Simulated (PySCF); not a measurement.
## Finite-field polarisability of Br²⁺ (bromine, charge +2)

[Ar] 3d10 4s2 4p3, high-spin 4S determinant. All numbers are calculated (PySCF 2.14, scalar relativity by spin-free X2C-1e, in x2c-TZVPPall with one added diffuse shell each of s, p, d type (7s6p5d1f, 57 functions)). Frozen: [Ar] 3d10. Energy changes in a uniform field (μhartree):

```
axis  F (au)        HF       MP2      CCSD   CCSD(T)
   x  0.0049  -100.713   -98.543   -98.414   -98.308
   x  0.0098  -402.882  -394.207  -393.695  -393.269
```

Problem. Derive α along x at CCSD(T) from the two fields.

Solution. With ΔE = −αF²/2 − γF⁴/24, α = −(16 ΔE(F) − ΔE(2F))/(6F²) = 8.189 bohr³.

Problem. And the mean polarisability at each level?

Solution. HF 8.389, MP2 8.208, CCSD 8.198, CCSD(T) 8.189 bohr³.
